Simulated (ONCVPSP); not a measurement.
# Ni: ONCV pseudisation with BLYP, scalar-relativistic reference atom.

```
Element                 : Ni (Z = 28)
Generator               : ONCVPSP 4.0.1
Type                    : optimised norm-conserving Vanderbilt (ONCV)
Functional              : BLYP
Relativity              : scalar-relativistic
Frozen core             : [Ar]
Valence charge          : 10
Reference configuration : 3d8 4s2
Partial waves           : 4s: rc 1.70 bohr, ncon 4, nbas 9, qcut 4.9 1/bohr, 2 projectors, debl 1.9 Ha; p scattering state at 0.03 Ha: rc 1.40 bohr, ncon 4, nbas 7, qcut 6.9 1/bohr, 3 projectors, debl 0.9 Ha; 3d: rc 0.85 bohr, ncon 4, nbas 9, qcut 19.6 1/bohr, 2 projectors, debl 1.7 Ha
Local potential         : polynomial inside 0.75 bohr (lpopt 5, dvloc0 -1 Ha)
Core correction         : polynomial model core, fcfact 0.6
```

All-electron outer shells of the reference configuration (BLYP, scalar-relativistic, ld1.x):

| shell | level (eV) | outermost node (bohr) | outermost maximum (bohr) |
| --- | --- | --- | --- |
| 3p | -71.19 | 0.27 | 0.65 |
| 3d | -8.78 | – | 0.63 |
| 4s | -5.60 | 0.92 | 2.21 |

Task: Is a potential produced?

Result: No. ONCVPSP 4.0.1 stopped with "optimize: ERROR ps0norm > uunorm, code will stop": the continuity conditions at rc already need more norm inside rc than the all-electron wave has, so norm conservation cannot be met. It happened in the p channel.

The ONCVPSP run behind this lasted 0.76 s of wall time on one thread (processor not recorded).
